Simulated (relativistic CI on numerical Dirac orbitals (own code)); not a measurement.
## Electric-dipole lines of Og XLIV

Computed by Dirac-Coulomb-Breit CI, KLI orbitals optimised for each configuration, a model potential for QED, unscaled Slater integrals (own radial code, finite nucleus).

Configurations in the expansion (outside the closed core [Kr] 4d10): 4f14 5s2 5p6 5d7, 4f14 5s2 5p6 5d6 5f, 4f14 5s2 5p5 5d8, 4f14 5s2 5p6 5d6 5g, 4f14 5s2 5p4 5d9, 4f14 5s2 5p6 5d6 6s, 4f14 5s 5p6 5d8, 4f14 5s2 5p6 5d5 5f 6s, 4f14 5s2 5p6 5d5 6s2, 4f14 5s2 5p6 5d6 6p, 4f14 5s2 5p6 5d5 5g 6s, 4f14 5p6 5d9, 4f14 5s 5p5 5d9, 4f13 5s2 5p6 5d8, 4f14 5p6 5d8 6s. Levels of other configurations are missing.

```
λ vac (nm)                         Lower                               Upper   A (s⁻¹)        gf  Branching (%)
    3.7862   4f14 5s2 5p6 5d7 4F_9/2 [1]   4f14 5s2 5p6 5d6 5f 2F°_7/2 [199]  4.33e+11  7.44e-01            3.6
    3.8632   4f14 5s2 5p6 5d7 2D_5/2 [3]   4f14 5s2 5p6 5d6 5f 2D°_5/2 [200]  1.05e+13  1.41e+01           94.2
    3.8657   4f14 5s2 5p6 5d7 2P_3/2 [2]   4f14 5s2 5p6 5d6 5f 2P°_1/2 [197]  1.08e+13  4.86e+00           99.1
    3.8671   4f14 5s2 5p6 5d7 4F_9/2 [1]   4f14 5s2 5p6 5d6 5f 4D°_7/2 [191]  8.39e+12  1.50e+01           94.0
    3.8689   4f14 5s2 5p6 5d7 2D_5/2 [3]   4f14 5s2 5p6 5d6 5f 2F°_7/2 [199]  1.15e+13  2.07e+01           96.2
    3.8693   4f14 5s2 5p6 5d7 4F_9/2 [1]   4f14 5s2 5p6 5d6 5f 2G°_9/2 [190]  5.94e+12  1.33e+01           87.1
    3.8705   4f14 5s2 5p6 5d7 2P_3/2 [2]   4f14 5s2 5p6 5d6 5f 2D°_5/2 [196]  9.86e+12  1.33e+01           97.7
    3.8725   4f14 5s2 5p6 5d7 4F_9/2 [1]   4f14 5s2 5p6 5d6 5f 4F°_9/2 [189]  1.44e+12  3.24e+00           53.9
    3.8736   4f14 5s2 5p6 5d7 2P_3/2 [2]   4f14 5s2 5p6 5d6 5f 2P°_3/2 [195]  8.95e+12  8.05e+00           90.2
    3.8782   4f14 5s2 5p6 5d7 4F_9/2 [1]  4f14 5s2 5p6 5d6 5f 2H°_11/2 [186]  1.04e+13  2.81e+01           98.5
    3.8800   4f14 5s2 5p6 5d7 4F_9/2 [1]   4f14 5s2 5p6 5d6 5f 4F°_9/2 [185]  3.54e+12  7.98e+00           81.4
    3.8859   4f14 5s2 5p6 5d7 4F_9/2 [1]  4f14 5s2 5p6 5d6 5f 4G°_11/2 [184]  1.07e+12  2.91e+00           50.0
    3.8864   4f14 5s2 5p6 5d7 2P_3/2 [2]   4f14 5s2 5p6 5d6 5f 2F°_5/2 [194]  9.56e+11  1.30e+00           34.3
    3.8870   4f14 5s2 5p6 5d7 4F_9/2 [1]   4f14 5s2 5p6 5d6 5f 4D°_7/2 [183]  1.34e+12  2.44e+00           48.0
    3.8889   4f14 5s2 5p6 5d7 4F_9/2 [1]   4f14 5s2 5p6 5d6 5f 2G°_7/2 [182]  1.19e+12  2.15e+00           53.0
    3.9332   4f14 5s2 5p6 5d7 4F_9/2 [1]   4f14 5s2 5p6 5d6 5f 2G°_9/2 [172]  5.59e+11  1.30e+00           37.1
    3.9568   4f14 5s2 5p6 5d7 4F_9/2 [1]  4f14 5s2 5p6 5d6 5f 4H°_11/2 [164]  4.71e+11  1.33e+00           35.8
    3.9904   4f14 5s2 5p6 5d7 4F_9/2 [1]   4f14 5s2 5p6 5d6 5f 4G°_7/2 [158]  4.18e+11  7.98e-01           32.3
    4.6990   4f14 5s2 5p6 5d7 2P_1/2 [8]   4f14 5s2 5p6 5d6 5f 2P°_3/2 [188]  9.68e+11  1.28e+00           53.4
    4.7028   4f14 5s2 5p6 5d7 4F_7/2 [4]   4f14 5s2 5p6 5d6 5f 2G°_9/2 [172]  2.88e+11  9.55e-01           19.1
    4.7081  4f14 5s2 5p6 5d7 2F_7/2 [10]   4f14 5s2 5p6 5d6 5f 2F°_5/2 [194]  7.35e+11  1.47e+00           26.4
    4.7097   4f14 5s2 5p6 5d7 4P_5/2 [7]   4f14 5s2 5p6 5d6 5f 4D°_7/2 [183]  8.84e+11  2.35e+00           31.6
    4.7112  4f14 5s2 5p6 5d7 2F_7/2 [10]   4f14 5s2 5p6 5d6 5f 2G°_7/2 [193]  7.47e+11  1.99e+00           52.3
    4.7168  4f14 5s2 5p6 5d7 2H_11/2 [9]   4f14 5s2 5p6 5d6 5f 2G°_9/2 [190]  4.04e+11  1.35e+00            5.9
    4.7216  4f14 5s2 5p6 5d7 2H_11/2 [9]   4f14 5s2 5p6 5d6 5f 4F°_9/2 [189]  9.79e+11  3.27e+00           36.6
    4.7410  4f14 5s2 5p6 5d7 2F_5/2 [11]   4f14 5s2 5p6 5d6 5f 2P°_3/2 [192]  1.21e+12  1.63e+00           59.9
    4.7414  4f14 5s2 5p6 5d7 2H_11/2 [9]  4f14 5s2 5p6 5d6 5f 4G°_11/2 [184]  9.71e+11  3.93e+00           45.4
    4.7477   4f14 5s2 5p6 5d7 4F_9/2 [5]   4f14 5s2 5p6 5d6 5f 2F°_7/2 [173]  8.00e+11  2.16e+00           68.1
    4.7499   4f14 5s2 5p6 5d7 4F_9/2 [5]   4f14 5s2 5p6 5d6 5f 2G°_9/2 [172]  5.43e+11  1.84e+00           36.1
    4.7578   4f14 5s2 5p6 5d7 4P_5/2 [7]   4f14 5s2 5p6 5d6 5f 4P°_5/2 [176]  8.49e+11  1.73e+00           63.6
    4.7713  4f14 5s2 5p6 5d7 2F_7/2 [10]   4f14 5s2 5p6 5d6 5f 4F°_9/2 [185]  6.24e+11  2.13e+00           14.4
    4.7720   4f14 5s2 5p6 5d7 4P_3/2 [6]   4f14 5s2 5p6 5d6 5f 2F°_5/2 [169]  5.72e+11  1.17e+00           60.9
    4.7732   4f14 5s2 5p6 5d7 4F_7/2 [4]   4f14 5s2 5p6 5d6 5f 2D°_5/2 [160]  6.27e+11  1.29e+00           80.4
    4.7795   4f14 5s2 5p6 5d7 4F_7/2 [4]   4f14 5s2 5p6 5d6 5f 2H°_9/2 [159]  5.69e+11  1.95e+00           62.4
    4.7844   4f14 5s2 5p6 5d7 4F_9/2 [5]  4f14 5s2 5p6 5d6 5f 4H°_11/2 [164]  7.89e+11  3.25e+00           59.9
    4.7848   4f14 5s2 5p6 5d7 4F_7/2 [4]   4f14 5s2 5p6 5d6 5f 4G°_7/2 [158]  6.67e+11  1.83e+00           51.5
    4.7980  4f14 5s2 5p6 5d7 2H_11/2 [9]  4f14 5s2 5p6 5d6 5f 2K°_13/2 [175]  9.77e+11  4.72e+00          100.0
    4.8038   4f14 5s2 5p6 5d7 2D_5/2 [3]    4f14 5s2 5p6 5d6 5f 4F°_7/2 [54]  8.40e+11  2.33e+00           99.1
    4.8053   4f14 5s2 5p6 5d7 4F_9/2 [1]   4f14 5s2 5p6 5d6 5f 4G°_11/2 [47]  9.00e+11  3.74e+00           99.9
    4.8148   4f14 5s2 5p6 5d7 2D_5/2 [3]    4f14 5s2 5p6 5d6 5f 2F°_5/2 [53]  7.37e+11  1.54e+00           90.2
    4.8153   4f14 5s2 5p6 5d7 2P_3/2 [2]    4f14 5s2 5p6 5d6 5f 2F°_5/2 [51]  7.48e+11  1.56e+00           91.9
    4.8315   4f14 5s2 5p6 5d7 4F_9/2 [1]    4f14 5s2 5p6 5d6 5f 2G°_9/2 [45]  8.04e+11  2.81e+00           98.6
    4.8318   4f14 5s2 5p6 5d7 2D_5/2 [3]       4f14 5s2 5p5 5d8 2P°_3/2 [52]  7.34e+11  1.03e+00           94.3
    4.8324   4f14 5s2 5p6 5d7 2P_3/2 [2]    4f14 5s2 5p6 5d6 5f 4D°_3/2 [48]  7.22e+11  1.01e+00           95.3
    4.8541   4f14 5s2 5p6 5d7 4F_9/2 [1]       4f14 5s2 5p5 5d8 4D°_7/2 [44]  7.46e+11  2.11e+00           96.7
```

Terms are leading LS components. Brackets give the number of a level in order of energy, since labels repeat. The list gives strong lines, with weight on those to low levels, without lines whose two gauges differ by over a factor of 2.5, among the lowest 200 of 2980 levels, so that lines to higher ones, which can be the strongest, are missing. Levels whose partners in the same complex of configurations lie outside the list can be far off, and so can their lines. Rates are taken at the computed energies, electric ones in the length gauge.

At this charge energies of transitions that change n are usually good to better than 1 %, and those within a shell (Δn = 0) to a few per cent.

LS names give the leading component of a level, which can be under half, so a name can repeat, a term be missing and a line seem to break the LS rules.

Timing: the run behind this took 1.8 s of wall time on one thread (processor not recorded).
